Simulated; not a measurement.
Two members of one family (Series CuX(C2H4)), computed with an electronic-structure code in the gas phase. Binding counts from free atoms in the multiplicity of their measured ground term, without zero-point energy. Names give formal oxidation states. The structures are stationary points that may keep the symmetry of their start.

First: Cu(C2H4)(NH2) (singlet, charge 0, PBE0-D4/def2-SVP geometry).

```
atom    x (Å)    y (Å)    z (Å)
 Cu1  -0.3974   0.2292   0.2655
  C2   1.4647  -0.3762  -0.1829
  C3   0.5788  -0.7903  -1.1617
  H4   2.0706   0.5270  -0.3122
  H5   1.7819  -1.0530   0.6173
  H6   0.1702  -1.8061  -1.1627
  H7   0.4591  -0.2269  -2.0934
  N8  -1.7425   0.9964   1.1493
  H9  -2.3193   0.5500   1.8552
 H10  -2.0661   1.9498   1.0255
```

```json
{"level": "PBE-D4/def2-SVP", "HOMO (eV)": "-4.16", "LUMO (eV)": "-1.70", "gap (eV)": "2.46", "binding per atom (eV)": "3.80"}
{"level": "PBE-D4/def2-TZVP", "HOMO (eV)": "-4.61", "LUMO (eV)": "-2.00", "gap (eV)": "2.61", "binding per atom (eV)": "3.75"}
{"level": "B97M-V/def2-TZVP", "HOMO (eV)": "-4.71", "LUMO (eV)": "-1.89", "gap (eV)": "2.83", "binding per atom (eV)": "3.65"}
{"level": "PBE0-D4/def2-SVP", "HOMO (eV)": "-5.16", "LUMO (eV)": "-0.92", "gap (eV)": "4.24", "binding per atom (eV)": "3.67"}
{"level": "LC-ωPBE/def2-TZVP", "HOMO (eV)": "-8.21", "LUMO (eV)": "0.98", "gap (eV)": "9.19", "binding per atom (eV)": "3.63"}
```

Metal–donor distances: 2 × C 2.01 Å, 1 × N 1.78 Å.

Second: Cu(C2H4)(SiH3) (singlet, charge 0, PBE0-D4/def2-SVP geometry).

Cartesian coordinates in Å:
```
Cu 0.027 -0.115 0.005
C -0.540 1.807 -0.725
C -0.347 1.893 0.617
H 0.258 2.048 -1.435
H -1.535 1.628 -1.149
H -1.177 1.787 1.322
H 0.615 2.208 1.037
Si 0.565 -2.359 0.074
H 0.591 -3.022 -1.280
H -0.382 -3.211 0.880
H 1.924 -2.664 0.654
```

Question: Estimate the same table for the second.

Answer: 
```
            level  HOMO (eV)  LUMO (eV)  gap (eV)  binding per atom (eV)
  PBE-D4/def2-SVP      -5.28      -2.74      2.54                   3.54
 PBE-D4/def2-TZVP      -5.42      -2.92      2.50                   3.48
 B97M-V/def2-TZVP      -5.57      -2.81      2.77                   3.45
 PBE0-D4/def2-SVP      -6.15      -1.84      4.30                   3.47
LC-ωPBE/def2-TZVP      -8.77       0.16      8.93                   3.41
```

Metal–donor distances: 2 × C 2.13 Å, 1 × Si 2.31 Å.

Wall-clock times with 10 to 11 atoms in the input: PBE-D4/def2-SVP single point (2 runs), 1 to 1.2 s each; PBE0-D4/def2-SVP single point (2 runs), 1.2 to 1.5 s each; LC-wPBE/def2-TZVP single point (2 runs), 2.4 s each; PBE-D4/def2-TZVP single point (6 runs), 1.9 to 3.5 s each; PBE0-D4/def2-TZVP single point (2 runs), 2.8 to 4.3 s each; B97M-V/def2-TZVP single point (2 runs), 6.5 to 9.5 s each; PBE0-D4/def2-SVP relaxation (2 runs), 14 to 17 s each. They ran on 4 threads of Arm Neoverse V1 or Arm Neoverse V2. Launch command: `dft run in.yaml --threads 4 --pin off --events-out ev --progress --plain --max-ram 3916MiB`. This isn't a like-for-like benchmark. The hosts were shared, and the program was a development build.
